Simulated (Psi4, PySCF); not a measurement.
The PySCF input:
```python
from pyscf import gto, scf, dft

mol = gto.M(
    atom='''
F    -0.021022    1.090998   -0.294972
O     0.159189    0.002840    0.494662
F    -0.050006   -1.095741   -0.273088
H    -0.634258    0.019968    1.155242
''',
    basis='6-31g**',
    charge=1,
    spin=0,
    verbose=4,
)

mf = dft.RKS(mol)
mf.xc = 'wb97x'
mf.grids.atom_grid = (99, 590)
mf.grids.prune = None
mf.kernel()
```

Give the equivalent Psi4 input.

Several could match; the one computed here: 
```
memory 2 GB

molecule {
1 1
F    -0.02102198    1.09099780   -0.29497178
O     0.15918872    0.00284033    0.49466221
F    -0.05000597   -1.09574117   -0.27308818
H    -0.63425824    0.01996772    1.15524200
}

set {
  basis 6-31g**
  scf_type pk
  puream true
  d_convergence 1e-8
  dft_radial_points 99
  dft_spherical_points 590
}

energy('wb97x')
print_variables()
```

Both were run: PySCF gave -274.769792 Eh and Psi4 -274.769792 Eh, 0.000 mEh apart.
